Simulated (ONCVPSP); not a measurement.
# PBE ONCV dataset for cadmium (Cd), scalar-relativistic all-electron reference.

Input for ONCVPSP 4.0.1:

```
# ATOM AND REFERENCE CONFIGURATION
# atsym  z   nc   nv     iexc    psfile
  Cd 48.00    8    1        4      upf
#
#   n    l    f
    1    0    2.00
    2    0    2.00
    2    1    6.00
    3    0    2.00
    3    1    6.00
    3    2   10.00
    4    0    2.00
    4    1    6.00
    4    2   10.00
#
# PSEUDOPOTENTIAL AND OPTIMIZATION
# lmax
    2
#
#   l,   rc,      ep,       ncon, nbas, qcut
    0    1.40    0.22    4    9    5.10
    1    1.45    0.21    4    7    6.70
    2    1.65    0.00    3    7    9.30
#
# LOCAL POTENTIAL
# lloc, lpopt,  rc(5),   dvloc0
    4    5    1.35    1.00
#
# VANDERBILT-KLEINMAN-BYLANDER PROJECTORs
# l, nproj, debl
    0    1    0.50
    1    1    2.10
    2    2    3.20
#
# MODEL CORE CHARGE
# icmod, fcfact, rcfact
    2    0.75    0.60
#
# LOG DERIVATIVE ANALYSIS
# epsh1, epsh2, depsh
   -3.00    5.00    0.02
#
# OUTPUT GRID
# rlmax, drl
    6.00    0.01
#
# TEST CONFIGURATIONS
# ncnf
    4
# nvcnf
#   n    l    f
    2
    4    2   10.00
    5    0    2.00
#
    2
    4    2   10.00
    5    0    1.00
#
    1
    4    2    9.00
#
    2
    4    2   10.00
    5    0    1.50
#
```

Command:

```bash
oncvpsp.x < Cd.dat > Cd.out
```

Resulting log (shortened: citation, most of the input echo, consistency checks and plot data are left out):

```
ONCVPSP  (Optimized Norm-Conservinng Vanderbilt PSeudopotential)
scalar-relativistic version 4.0.1

#   n    l    f        energy (Ha)
    1    0    2.00    -9.7550171E+02
    2    0    2.00    -1.4540966E+02
    2    1    6.00    -1.3054335E+02
    3    0    2.00    -2.7663695E+01
    3    1    6.00    -2.2787069E+01
    3    2   10.00    -1.5156058E+01
    4    0    2.00    -4.5872515E+00
    4    1    6.00    -3.1567558E+00
    4    2   10.00    -1.1187810E+00

Reference configufation results
  iterations    20
  all-electron total energy (Ha)   -5.59368366D+03

Begin loop to  construct optimized pseudo wave functions
and semi-local pseudopoentials for all angular momenta

   Wellstate for l =  0  n =  6
     eigenvalue =   0.2200
     asymptotic potential =   0.7200
     half-point radius =  3.4559

Calculating optimized projector #   1

 for l=   0

    Fraction of norm inside rc  0.041315
    Optimizing pswf for qcut=   5.09 a_B^-1,  ecut=  12.93 Ha

optimize: ERROR ps0norm > uunorm, code will stop
```

The run stopped because the continuity conditions at rc already need more norm inside rc than the all-electron wave has, so norm conservation cannot be met.

The run took about 0.83 s on one core of a shared server CPU.
